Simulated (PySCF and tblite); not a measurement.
The numbers below are computed, except where a source is named.
C6H6O3, numbered as in [CH3:1][O:2][C:3](=[O:4])[c:5]1[cH:6][cH:7][cH:8][o:9]1. Free energies: CAM-B3LYP-D3(BJ)/pcSseg-1 (IEF-PCM, chloroform) on GFN2-xTB structures plus GFN2-xTB thermal terms, symmetry and mirror images included. Conformers within 3 kcal/mol (GFN2-xTB free energy) were kept, 10 at most. GIAO shieldings: CAM-B3LYP/pcSseg-1 (IEF-PCM, chloroform). Shifts are against TMS (¹H), TMS (¹³C) at the same level. Codes: tblite and PySCF.

Torsions listed: C1–O2–C3–O4, O2–C3–C5–O9.

```
conformer     shape  point group  mirror pair  ΔE(DFT)  Δ(G−E) at 298.15 K  δ H6 (ppm)
        1    0°, 0°           Cs           no     0.00                0.00        7.86
        2  0°, 180°           Cs           no     0.10                0.01        7.69
```

Energies in kcal/mol; the thermal term leaves out symmetry numbers and mirror images.

**Question.** Work out the weights at 298.15 K and the ¹H shift of H6 under fast exchange.

**Answer.** RT = 0.592 kcal/mol. Each conformer gets RT ln(σ/g), with σ the rotational symmetry number and g = 2 for a mirror pair: 1: σ = 1, g = 1, G = 0.00 + 0.00 + 0.00 = 0.00, 0.00 above the lowest, exp(−ΔG/RT) = 1.000; 2: σ = 1, g = 1, G = 0.10 + 0.01 + 0.00 = 0.11, 0.11 above the lowest, exp(−ΔG/RT) = 0.831. The sum is 1.831, so the weights are 54.6, 45.4 %. The averaged shift is 7.78 ppm. At 298.15 K the leading conformer alone gives 7.86 ppm and bare DFT energies give 7.78 ppm.

The minima are those of GFN2-xTB; planar forms about aryl–S or allylic bonds may be saddles in DFT.


Conformer gaps in pcSseg-1 on xTB geometries can be 2 kcal/mol off for S=O, P=O and other polar bonds.

Run time: the calculation behind this (15 atoms in its input) needed 3.6 min on one thread of Arm Neoverse N1. The host was shared with other jobs.
